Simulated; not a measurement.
cis-Mo(NH3)2(CO)4 (C₄H₆MoN₂O₄) was relaxed with PBE-D4 (def2-SVP) in these states: neutral singlet, neutral triplet. The geometries follow in no particular order.

In the def2 sets Mo takes a core potential; there is no spin–orbit coupling.

A:

| atom | x (Å) | y (Å) | z (Å) |
| --- | --- | --- | --- |
| Mo1 | 0.114 | -0.637 | -0.009 |
| N2 | -1.647 | 1.019 | -0.400 |
| H3 | -2.499 | 0.442 | -0.359 |
| H4 | -1.637 | 1.445 | -1.338 |
| H5 | -1.784 | 1.780 | 0.282 |
| C6 | 1.856 | -1.516 | 0.443 |
| O7 | 2.767 | -2.226 | 0.663 |
| N8 | 1.194 | 1.515 | 0.435 |
| H9 | 2.193 | 1.282 | 0.342 |
| H10 | 1.072 | 1.860 | 1.398 |
| H11 | 1.025 | 2.310 | -0.200 |
| C12 | -1.217 | -2.055 | -0.491 |
| O13 | -1.826 | -3.031 | -0.733 |
| C14 | 0.662 | -0.448 | -1.956 |
| O15 | 0.970 | -0.319 | -3.078 |
| C16 | -0.458 | -0.703 | 1.939 |
| O17 | -0.787 | -0.718 | 3.063 |

B:

| atom | x (Å) | y (Å) | z (Å) |
| --- | --- | --- | --- |
| Mo1 | 0.2908 | 0.1612 | -0.2679 |
| N2 | -0.9251 | -1.8339 | -0.0467 |
| H3 | -0.3020 | -2.5975 | -0.3393 |
| H4 | -1.7385 | -1.8738 | -0.6737 |
| H5 | -1.2621 | -2.0876 | 0.8925 |
| C6 | 1.2883 | 1.8431 | -0.3970 |
| O7 | 1.8862 | 2.8509 | -0.4739 |
| N8 | -0.8339 | 0.8601 | 1.6694 |
| H9 | -1.0612 | 1.8551 | 1.5450 |
| H10 | -0.2399 | 0.8061 | 2.5064 |
| H11 | -1.7210 | 0.3940 | 1.9057 |
| C12 | 1.1917 | -0.4672 | -1.8907 |
| O13 | 1.7314 | -0.8440 | -2.8633 |
| C14 | -1.1161 | 0.9965 | -1.4740 |
| O15 | -1.8535 | 1.5061 | -2.2250 |
| C16 | 1.8536 | -0.5897 | 0.7930 |
| O17 | 2.8114 | -0.9793 | 1.3394 |

Question: Judge from the bond lengths which geometry belongs to which state (an estimate).

Answer: A is the neutral triplet (Mo1–N8 2.449 Å, Mo1–N2 2.449 Å, Mo1–C12 2.003 Å); B is the neutral singlet (Mo1–N8 2.347 Å, Mo1–N2 2.347 Å, Mo1–C12 1.960 Å).

The name describes the singlet; other states may take another shape.

Time and hardware: of two timed runs behind this (PBE-D4/def2-SVP relaxation; inputs of 17 atoms), the shorter needed 40 s of wall time and the longer 49 s, on one NVIDIA H100 GPU, with 2 threads of AMD EPYC 7R13. Launch command: `dft run in.yaml --threads 2 --pin off --events-out ev --progress --plain --max-ram 32768MiB --backend cuda --devices 0, --max-vram 18GiB`. The hosts and some GPUs were shared, so the times are rough. The program was a development build.
